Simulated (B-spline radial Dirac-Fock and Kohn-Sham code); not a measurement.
Magnetic form factor of the 5d shell of Es²⁴⁺

System: Es²⁴⁺ in the configuration [Xe] 4f14 5d7.

The computed values come from a radial B-spline solver: configuration-average Dirac-Fock orbitals. ⟨j_K⟩ is the integral of the 5d radial density with the spherical Bessel function j_K(4πsr), s = sin θ/λ.

```
s (Å⁻¹)     ⟨j0⟩     ⟨j2⟩    ⟨j4⟩
      0   1.0000   0.0000  0.0000
   0.05   0.9904   0.0038  0.0000
    0.1   0.9620   0.0151  0.0001
   0.15   0.9162   0.0330  0.0004
    0.2   0.8551   0.0563  0.0012
   0.25   0.7816   0.0835  0.0028
    0.3   0.6989   0.1129  0.0054
   0.35   0.6103   0.1425  0.0095
    0.4   0.5196   0.1706  0.0151
   0.45   0.4298   0.1956  0.0223
    0.5   0.3440   0.2163  0.0312
    0.6   0.1935   0.2409  0.0529
    0.7   0.0807   0.2413  0.0775
    0.8   0.0089   0.2200  0.1012
    0.9  -0.0260   0.1832  0.1203
      1  -0.0328   0.1388  0.1320
    1.1  -0.0216   0.0943  0.1349
    1.2  -0.0018   0.0551  0.1292
    1.4   0.0368   0.0040  0.0991
    1.6   0.0541  -0.0110  0.0593
```

Radial moments of the shell: ⟨r²⟩ = 0.5240, ⟨r⁴⟩ = 0.3841, ⟨r⁶⟩ = 0.3623 in powers of bohr.
